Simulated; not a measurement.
Results of a calculation; reference values are marked as such.
All-electron atom: Pa2+ in [Xe] 4f14 5d10 5f2 6p6 6d3 (not the ground configuration). Level of theory: scalar-relativistic Kohn-Sham, OLYP, spin-unpolarised, spherical densities, point nucleus (a radial shooting solver on a logarithmic mesh with Libxc functionals).

Normalised radial functions P(r) = r R(r), r in bohr:

```
   r/bohr * 5f, o 6d (the largest magnitude, 0.893, reaches the edge; | marks zero, & curves that meet)
 0.001379                             &
  0.00187                             &
 0.002534                             &
 0.003461                             &
 0.004691                             &
 0.006358                             &
 0.008616                             &
  0.01177                             &
  0.01595                             &
  0.02162                             *o
   0.0293                             *o
  0.04003                             * o
  0.05425                             |* o
  0.07353                             | *  o
  0.09965                             |    &
   0.1361                             | o     *
   0.1845                          o  |           *
   0.2501                       o     |            *
   0.3389                        o    |        *
    0.463                            *|  o
   0.6275              *              |         o
   0.8504    *                        |       o
    1.152  *                       o  |
    1.574       *     o               |
    2.134       o       *             |
    2.892           o          *      |
    3.919                   o       * |
    5.354                         o  *|
    7.257                            o*
```

5f: eigenvalue -21.026 eV, 1 radial node at r = 0.448 bohr, <r> = 1.40 bohr, 90 % of the charge inside 2.22 bohr. 6d: eigenvalue -16.317 eV, 3 radial nodes at r = 0.157, 0.421, 1.08 bohr, <r> = 2.58 bohr, 90 % of the charge inside 3.82 bohr.

Run time: the run behind this took 0.2 s of wall time on one thread (processor not recorded).
